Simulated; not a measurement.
All-electron atom: the nobelium ion No85+ in [Ne] 3s2 3p5 (the NIST ground configuration).

All-electron calculation, scalar-relativistic Kohn-Sham, LDA (Slater exchange, Perdew-Zunger correlation), spin-polarised, spherical densities, finite nucleus; open shells are filled with parallel spins first (spin-orbit coupling, left out, can overturn this in heavy ions); Fermi nuclear charge, rms radius 5.9 fm (estimated from 0.836 A^(1/3) + 0.57 fm). Program: a radial shooting solver on a logarithmic mesh with Libxc functionals.

Energy parts (eV):
part                       energy
total                  -726979.88
kinetic                 951799.79
electron-nucleus      -1729165.35
Hartree                  57175.99
exchange-correlation     -6790.32

Orbitals (lengths in bohr, moments of r in powers of bohr; <r^-3> diverges for s and p1/2; r(max) is where P^2 peaks):
orbital  occ.  eigenvalue (eV)      <r^2>    r(max)  <r^-3>
1s up       1        -158053.8  0.0001928  0.006639       -
1s down     1        -158047.7  0.0001928  0.006639       -
2s up       1        -37178.63   0.002798   0.04073       -
2s down     1        -37173.75   0.002797   0.04073       -
2p up       3        -31248.14   0.002645   0.03594   76020
2p down     3        -31242.05   0.002645   0.03594   76020
3s up       1        -14655.28    0.01639    0.1128       -
3s down     1        -14642.07    0.01639    0.1128       -
3p up       3        -12970.77    0.01772    0.1166   22260
3p down     2        -12957.67    0.01773    0.1166   22260

The highest occupied level is 3p down at -12957.7 eV. Summed over all electrons, <r^2> = 0.1433 bohr^2, which gives a Langevin (diamagnetic) susceptibility term of -0.113 x 10^-6 cm^3/mol. Spin moment in Bohr magnetons: 1. For comparison, the ionisation energy in NIST's Atomic Spectra Database is 12600 eV (theoretical). In exact Kohn-Sham theory the highest level is minus the ionisation energy, but local and semilocal functionals leave it too shallow, through self-interaction and a potential that decays too fast; potentials with the right tail come closer.

Cost: the calculation behind this took 0.09 s on one thread (processor not recorded).
